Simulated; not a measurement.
`[CH3][GeH]([SiH3])[PH2]` and `[CH3][GeH]([F])[SiH3]` differ in one atom or group.

PBE0-D4/def2-TZVP geometries, multiplicity 1. Each molecule was computed in one conformer, which needn't be the lowest.

Scalar relativity is left out up to krypton.

```json
{"property": "LUMO energy (PBE0/def2-TZVPP) / eV", "`[CH3][GeH]([SiH3])[PH2]`": "-0.15"}
{"property": "LUMO energy (ωB97M-V/def2-TZVPP) / eV", "`[CH3][GeH]([SiH3])[PH2]`": "1.53"}
{"property": "HOMO energy (ωB97M-V/def2-TZVPP) / eV", "`[CH3][GeH]([SiH3])[PH2]`": "-9.09"}
{"property": "size of the dipole moment (ωB97M-V/def2-TZVPP) / D", "`[CH3][GeH]([SiH3])[PH2]`": "0.85"}
{"property": "HOMO–LUMO gap (B3LYP/def2-TZVPP) / eV", "`[CH3][GeH]([SiH3])[PH2]`": "6.54"}
{"property": "LUMO energy (B3LYP/def2-TZVPP) / eV", "`[CH3][GeH]([SiH3])[PH2]`": "-0.36"}
```

Task: Give the same properties after the change, and the shifts. (Estimate.)

Result: The calculation gave: 
```tsv
property	`[CH3][GeH]([F])[SiH3]`	shift
LUMO energy (PBE0/def2-TZVPP) / eV	-0.28	-0.13
LUMO energy (ωB97M-V/def2-TZVPP) / eV	1.55	0.02
HOMO energy (ωB97M-V/def2-TZVPP) / eV	-10.18	-1.09
size of the dipole moment (ωB97M-V/def2-TZVPP) / D	2.35	1.50
HOMO–LUMO gap (B3LYP/def2-TZVPP) / eV	7.44	0.90
LUMO energy (B3LYP/def2-TZVPP) / eV	-0.48	-0.12
```

With PBE0 the HOMO falls by 1.03 eV and the LUMO falls by 0.13 eV, so the gap widens by about 0.90 eV. PBE moves the HOMO by -0.84 eV and ωB97M-V by -1.09 eV. Dipoles are sizes alone; their direction can turn.

B3LYP here is the variant with VWN-RPA as its local correlation; programs differ in this.

Positive LUMOs are unbound, so they and the gaps depend on the basis.

Wall times of runs on species here (11 to 13 atoms): PBE0-D4/def2-TZVPP single point (2 runs), 3.8 to 4.7 s each; B97M-V/def2-TZVPP single point, 11 s; wB97M-V/def2-TZVPP single point (2 runs), 14 to 16 s each; PBE0-D4/def2-TZVP relaxation (2 runs), 45 to 48 s each; PBE0-D4/def2-TZVP vibrational analysis, 2.5 min. They ran on 4 threads of Arm Neoverse V1 or Arm Neoverse V2. The hosts were shared, so the times are rough. The program was a development build.
